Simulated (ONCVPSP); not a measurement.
**PBE ONCV dataset for erbium (Er), scalar-relativistic all-electron reference.**

Er (Z = 68), optimised norm-conserving Vanderbilt (ONCV), made with ONCVPSP 4.0.1 (PBE, scalar-relativistic). Core [Kr] 4d10, reference 4f12 5s2 5p6 6s1 (charge +1). Waves: 5s+6s: rc 1.65 bohr, ncon 5, nbas 8, qcut 6 1/bohr, 3 projectors, debl 0.5 Ha; 5p: rc 2.10 bohr, ncon 3, nbas 7, qcut 6.1 1/bohr, 2 projectors, debl 3.2 Ha; d scattering state at 0.15 Ha: rc 1.95 bohr, ncon 3, nbas 6, qcut 4.4 1/bohr, 2 projectors, debl 0.6 Ha; 4f: rc 1.00 bohr, ncon 4, nbas 8, qcut 18.7 1/bohr, 2 projectors, debl 3 Ha. Local part: polynomial inside 0.65 bohr (lpopt 4, dvloc0 0 Ha). Core correction: Teter function, fcfact 1.5, rcfact 1.3.

In the d channel the program set the typed energies aside and used 0.050, 0.650 Ha.

All-electron outer shells of the reference configuration (PBE, scalar-relativistic, ld1.x):

```csv
shell,level (eV),outermost node (bohr),outermost maximum (bohr)
5s,-58.51,0.60,1.11
5p,-33.02,0.65,1.28
4f,-9.72,–,0.51
6s,-9.06,1.51,3.14
```

What the tests gave:

```json
{
 "Cutoffs needed": "140 Ha and 154 Ha (the cutoffs (Ha) at which the residual kinetic energy of the hardest occupied pseudo-wave falls to 1 and 0.1 mHa per electron)",
 "Ghost test": "ghosts flagged at negative energy: s at -407.9 eV, p at -56.9 eV; GHOST(+) flagged for d at 146.0 eV; a true bound ghost makes a file unfit for plane-wave use",
 "Configuration tests": "tests left out (the all-electron energies of this program are off by 10 to 40 meV for near-neutral 4f atoms)",
 "rms error of d²Exc/dni dnj": "5.21 mHa without and 3.95 mHa with the model core"
}
```

Generation and tests took about 9.9 s on one core of a shared server CPU.
